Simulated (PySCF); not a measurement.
A PySCF script (with the pyscf-properties extension) for the NMR shieldings of `C#CC#[C][Al]([F])[F]`, C4HAlF2, on a GFN2-xTB geometry:

```python
import basis_set_exchange as bse
import numpy as np
from pyscf import gto, dft
from pyscf.prop import nmr

atoms = """
C     3.127017   -0.479216    0.078795
C     1.935415   -0.297147    0.059273
C     0.594157   -0.091470    0.034514
C    -0.610299    0.093092    0.014311
Al   -2.497861    0.386597   -0.035884
F    -3.562333   -0.861783   -0.144246
F    -3.140464    1.898747    0.027919
H     4.163425   -0.639407    0.096232
"""
names = dict.fromkeys(["C", "Al", "F", "H"], "pcSseg-1")
basis = {el: gto.basis.parse(bse.get_basis(n, elements=[el], fmt="nwchem")) for el, n in names.items()}
mol = gto.M(atom=atoms, basis=basis, charge=0, verbose=0)
mf = dft.RKS(mol, xc="PBE0")
mf.grids.level = 2
mf.grids.alignment = dft.numint.BLKSIZE   # the property module wants whole blocks of grid points
mf.conv_tol = 1e-9
mf.kernel()

calc = nmr.RKS(mf)   # GIAO
C = mf.mo_coeff
Co = C[:, mf.mo_occ > 0]
resp = mf.gen_response(singlet=True, hermi=2)
def vind(x):   # induced exchange potential for any number of trial vectors
    d = np.einsum("pi,xij,qj->xpq", C, 2 * x.reshape(-1, C.shape[1], Co.shape[1]), Co, optimize=True)
    return np.einsum("xpq,pi,qj->xij", resp(d - d.transpose(0, 2, 1)), C, Co, optimize=True).ravel()
mo1, _ = nmr.rhf.solve_mo1(calc, with_cphf=vind)
sigma = calc.kernel(mo1)
for i, s in enumerate(sigma):   # ppm
    w = np.linalg.eigvalsh((s + s.T) / 2)
    print("%2d %-2s iso %8.1f  s11 %8.1f  s22 %8.1f  s33 %8.1f" % (i, mol.atom_pure_symbol(i), w.mean(), *w))
```

**Question.** What are the results?

**Answer.** 
```
 0 C  iso    113.7  s11     30.0  s22     33.9  s33    277.2
 1 C  iso    112.8  s11     24.8  s22     25.1  s33    288.6
 2 C  iso     85.5  s11    -17.7  s22     -7.2  s33    281.5
 3 C  iso    108.0  s11     13.1  s22     23.9  s33    287.0
 4 Al iso    486.3  s11    419.3  s22    499.4  s33    540.2
 5 F  iso    345.7  s11    273.4  s22    321.7  s33    442.1
 6 F  iso    345.8  s11    273.5  s22    321.7  s33    442.2
 7 H  iso     30.5  s11     24.9  s22     24.9  s33     41.5
```

These numbers come from an equivalent density-fitted implementation of the same equations, which agrees with the script to about 0.01 ppm for H and up to a few tenths of a ppm for heavy atoms, so last digits may differ.

Size and cost of the density-fitted run: 131 basis functions, 18 s wall time on 1 thread of an Arm Neoverse N1, shared host; peak memory 0.6 GiB.
